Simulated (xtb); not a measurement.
C$_{7}$H$_{8}$CuN, singlet, at the geometry of the source list (GFN-xTB shapes and energies of metal compounds can be far from the true ones) (the multiplicity is a formal guess); GFN2-xTB (xtb).

Input for xtb:
```
$ xtb mol.xyz --gfn 2 --chrg 0 --uhf 0 --json

# file mol.xyz
17

Cu    -0.15700000    -0.05940000    -0.22970000
C     -2.08770000    -0.64720000    -0.99490000
C     -1.12710000    -1.60180000    -1.39060000
C     -0.17370000    -0.95050000    -2.20060000
C     -0.54490000     0.40630000    -2.30600000
C     -1.72780000     0.59380000    -1.56120000
H     -2.98270000    -0.84810000    -0.42900000
H     -1.16110000    -2.65790000    -1.17820000
H      0.64870000    -1.42200000    -2.71350000
H     -0.05480000     1.14980000    -2.91310000
H     -2.29980000     1.50530000    -1.50130000
C      2.20380000     0.85620000     3.28850000
N      1.44550000     0.56290000     2.16050000
C      0.81160000     0.31330000     1.21620000
H      2.13080000     1.92260000     3.50960000
H      3.24720000     0.59390000     3.10520000
H      1.82920000     0.28290000     4.13840000
```

The log (banner, timings and long lists left out):

```
   ID    Z sym.   atoms
    1   29 Cu     1
    2    6 C      2-6, 12, 14
    3    1 H      7-11, 15-17
    4    7 N      13

           -------------------------------------------------
          |                Calculation Setup                |
           -------------------------------------------------

molecular fragmentation (1/2 indicates fragments):
11111111111222222
# atoms in fragment 1/2:    11     6
 fragment masses (1/2) :      128.64       41.05
CMA distance (Bohr)    :   7.657
constraining FC (au)   :  0.0500

           -------------------------------------------------
          |                 G F N 2 - x T B                 |
           -------------------------------------------------

          ...................................................
          :                      SETUP                      :
          :.................................................:
          :  # basis functions                  50          :
          :  # atomic orbitals                  49          :
          :  # shells                           27          :
          :  # electrons                        52          :
          :  max. iterations                   250          :
          :  Hamiltonian                  GFN2-xTB          :
          :  restarted?                      false          :
          :  GBSA solvation                  false          :
          :  PC potential                    false          :
          :  electronic temp.          300.0000000     K    :
          :  accuracy                    1.0000000          :
          :  -> integral cutoff          0.2500000E+02      :
          :  -> integral neglect         0.1000000E-07      :
          :  -> SCF convergence          0.1000000E-05 Eh   :
          :  -> wf. convergence          0.1000000E-03 e    :
          :  Broyden damping             0.4000000          :
          :  net charge                          0          :
          :  unpaired electrons                  0          :
          ...................................................

 iter      E             dE          RMSdq      gap      omega  full diag
   1    -26.0872966 -0.260873E+02  0.462E+00    5.19       0.0  T
   2    -26.1474006 -0.601039E-01  0.352E+00    2.89       1.0  T
   3    -26.1883473 -0.409468E-01  0.179E+00    2.20       1.0  T
   4    -26.1953096 -0.696227E-02  0.766E-01    2.37       1.0  T
   5    -26.1989236 -0.361401E-02  0.195E-01    2.08       1.0  T
   6    -26.1986814  0.242228E-03  0.186E-01    2.32       1.0  T
   7    -26.1990504 -0.368976E-03  0.850E-02    2.16       1.0  T
   8    -26.1991490 -0.986124E-04  0.299E-02    2.23       1.0  T
   9    -26.1991579 -0.892524E-05  0.108E-02    2.21       2.3  T
  10    -26.1991581 -0.225177E-06  0.462E-03    2.21       5.3  T
  11    -26.1991581  0.745597E-07  0.423E-03    2.21       5.7  T
  12    -26.1991582 -0.189024E-06  0.304E-03    2.21       8.0  T
  13    -26.1991584 -0.188628E-06  0.726E-04    2.21      33.4  T
  14    -26.1991584 -0.432597E-08  0.116E-04    2.21     209.2  T

   *** convergence criteria satisfied after 14 iterations ***

         :::::::::::::::::::::::::::::::::::::::::::::::::::::
         ::                     SUMMARY                     ::
         :::::::::::::::::::::::::::::::::::::::::::::::::::::
         :: total energy             -25.785330164525 Eh    ::
         :: gradient norm              0.001271521068 Eh/a0 ::
         :: HOMO-LUMO gap              2.210497315027 eV    ::
         ::.................................................::
         :: SCC energy               -26.199147216129 Eh    ::
         :: -> isotropic ES            0.019446594274 Eh    ::
         :: -> anisotropic ES         -0.000440650493 Eh    ::
         :: -> anisotropic XC          0.018786632684 Eh    ::
         :: -> dispersion             -0.011938561965 Eh    ::
         :: repulsion energy           0.413817051603 Eh    ::
         :: add. restraining           0.000000000000 Eh    ::
         :: total charge              -0.000000000000 e     ::
         :::::::::::::::::::::::::::::::::::::::::::::::::::::

           -------------------------------------------------
          |                Property Printout                |
           -------------------------------------------------

    * Orbital Energies and Occupations

         #    Occupation            Energy/Eh            Energy/eV
      -------------------------------------------------------------
         1        2.0000           -0.6971900             -18.9715
       ...           ...                  ...                  ...
        14        2.0000           -0.4904226             -13.3451
        15        2.0000           -0.4434666             -12.0673
        16        2.0000           -0.4200383             -11.4298
        17        2.0000           -0.4199795             -11.4282
        18        2.0000           -0.4113430             -11.1932
        19        2.0000           -0.4113213             -11.1926
        20        2.0000           -0.3745552             -10.1922
        21        2.0000           -0.3745543             -10.1921
        22        2.0000           -0.3721621             -10.1270
        23        2.0000           -0.3721475             -10.1266
        24        2.0000           -0.3583138              -9.7502
        25        2.0000           -0.3253243              -8.8525
        26        2.0000           -0.3252663              -8.8509 (HOMO)
        27                         -0.2440320              -6.6404 (LUMO)
        28                         -0.2440238              -6.6402
        29                         -0.1164859              -3.1697
        30                         -0.1163640              -3.1664
        31                          0.0173493               0.4721
        32                          0.0446337               1.2145
        33                          0.0446717               1.2156
        34                          0.1111416               3.0243
        35                          0.1584451               4.3115
        36                          0.1585377               4.3140
        37                          0.1796743               4.8892
       ...                                ...                  ...
        49                          1.1103129              30.2132
      -------------------------------------------------------------
                  HL-Gap            0.0812343 Eh            2.2105 eV
             Fermi-level           -0.2846491 Eh           -7.7457 eV

     #   Z          covCN         q      C6AA      α(0)
     1  29 Cu       4.435     0.191   146.298    27.542
     2   6 C        3.730    -0.073    21.990     6.694
     3   6 C        3.728    -0.073    21.993     6.695
     4   6 C        3.725    -0.073    21.997     6.697
     5   6 C        3.725    -0.073    21.996     6.697
     6   6 C        3.728    -0.073    21.990     6.695
     7   1 H        0.926    -0.002     3.101     2.754
     8   1 H        0.926    -0.003     3.102     2.754
     9   1 H        0.926    -0.003     3.104     2.755
    10   1 H        0.926    -0.003     3.102     2.754
    11   1 H        0.926    -0.002     3.101     2.754
    12   6 C        3.684    -0.047    21.631     6.659
    13   7 N        1.821     0.009    21.784     6.916
    14   6 C        1.796    -0.038    32.226     9.174
    15   1 H        0.924     0.087     1.907     2.160
    16   1 H        0.924     0.087     1.907     2.160
    17   1 H        0.924     0.087     1.908     2.160

 Mol. C6AA /au·bohr⁶  :       3947.756573
 Mol. C8AA /au·bohr⁸  :     124670.275367
 Mol. α(0) /au        :        104.019146

Wiberg/Mayer (AO) data.
largest (>0.10) Wiberg bond orders for each atom

 ---------------------------------------------------------------------------
     #   Z sym  total        # sym  WBO       # sym  WBO       # sym  WBO
 ---------------------------------------------------------------------------
     1  29 Cu   2.054 --    14 C    0.927     2 C    0.189     6 C    0.189
                             3 C    0.188     5 C    0.188     4 C    0.188
                            13 N    0.140
     2   6 C    3.979 --     3 C    1.315     6 C    1.315     7 H    0.972
                             1 Cu   0.189
     3   6 C    3.979 --     4 C    1.317     2 C    1.315     8 H    0.972
                             1 Cu   0.188
     4   6 C    3.979 --     3 C    1.317     5 C    1.316     9 H    0.972
                             1 Cu   0.188
     5   6 C    3.979 --     4 C    1.316     6 C    1.316    10 H    0.972
                             1 Cu   0.188
     6   6 C    3.979 --     5 C    1.316     2 C    1.315    11 H    0.972
                             1 Cu   0.189
     7   1 H    1.000 --     2 C    0.972
     8   1 H    1.000 --     3 C    0.972
     9   1 H    1.000 --     4 C    0.972
    10   1 H    1.000 --     5 C    0.972
    11   1 H    1.000 --     6 C    0.972
    12   6 C    3.960 --    13 N    1.035    15 H    0.956    16 H    0.956
                            17 H    0.956
    13   7 N    3.683 --    14 C    2.459    12 C    1.035     1 Cu   0.140
    14   6 C    3.663 --    13 N    2.459     1 Cu   0.927
    15   1 H    0.990 --    12 C    0.956
    16   1 H    0.990 --    12 C    0.956
    17   1 H    0.990 --    12 C    0.956
 ---------------------------------------------------------------------------

Topologies differ in total number of bonds
Writing topology from bond orders to xtbtopo.mol

molecular dipole:
                 x           y           z       tot (Debye)
 q only:        1.704       0.664       2.545
   full:        1.444       0.560       2.155       6.746
molecular quadrupole (traceless):
                xx          xy          yy          xz          yz          zz
 q only:       -0.558       1.748      -4.385       6.715       2.604       4.942
  q+dip:       -0.521       1.653      -4.155       6.355       2.459       4.676
   full:       -0.522       1.645      -4.133       6.326       2.450       4.655

           -------------------------------------------------
          | TOTAL ENERGY              -25.785330164525 Eh   |
          | GRADIENT NORM               0.001271521068 Eh/α |
          | HOMO-LUMO GAP               2.210497315027 eV   |
           -------------------------------------------------

normal termination of xtb
```
